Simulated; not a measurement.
Stepwise reaction of `C=[CH][GeH2][CH]=C` with water, as a gas-phase model of exchange steps in deposition or etching. ΔE in kJ/mol.

Isolated molecules relaxed with PBE0-D4/def2-TZVP; ΔE leaves out vibrations. CCSD(T)/CBS adds triple-zeta CCSD(T) − MP2 to the extrapolated MP2 energy (def2 sets, frozen cores). This one scheme is used for every species. Functionals use def2-TZVPP. B3LYP here is the variant with VWN-RPA as its local correlation; programs differ in this. For Ge outer-core shells are correlated without core-valence functions, which leaves a few kJ/mol of doubt a bond. Scalar relativity is left out up to krypton. Each species was taken in one conformer, which may not be the lowest.

| step | reaction | PBE-D4 | B3LYP-D4 | ωB97M-V | CCSD(T)/CBS |
| --- | --- | --- | --- | --- | --- |
| 1 | `C=[CH][GeH2][CH]=C` + H₂O → `C=[CH][GeH2][OH]` + `C=C` | -36.9 | -44.0 | -43.4 | -36.3 |

Problem. Give the row of step 2, `C=[CH][GeH2][OH]` + H₂O → `[OH][GeH2][OH]` + `C=C`. (Best estimate.)

Solution. Computed: 
```json
{"step": "2", "reaction": "`C=[CH][GeH2][OH]` + H₂O → `[OH][GeH2][OH]` + `C=C`", "PBE-D4": "-42.5", "B3LYP-D4": "-48.7", "ωB97M-V": "-47.6", "CCSD(T)/CBS": "-42.7"}
```

Problem. By hand: ΔE of the 2 steps together at CCSD(T)/CBS.

Solution. (-36.3) + (-42.7) = -79.0 kJ/mol, or -39.5 kJ/mol a step.

In ΔE each step is lower than the one before. All are downhill at CCSD(T)/CBS. PBE-D4 differs from CCSD(T)/CBS by -0.6 to 0.2 kJ/mol a step. Isolated molecules leave out the surface, adducts and barriers. Largest T1 diagnostic: 0.012.

Wall times of runs on species here (3 to 13 atoms): PBE-D4/def2-TZVPP single point (5 runs), 0.25 to 4.9 s each on 2 to 4 threads; B3LYP-D4/def2-TZVPP single point (5 runs), 0.25 to 7 s each on 2 to 4 threads; PBE0-D4/def2-TZVP vibrational analysis (3 runs), 0.8 to 27 s each on 2 threads; CCSD(T)/def2-TZVPP single point (5 runs), 0.3 s to 4.4 min each on 2 to 4 threads. They ran on various AMD EPYC, Arm Neoverse and Intel Xeon processors (where recorded). Some hosts were shared, and the program was a development build.
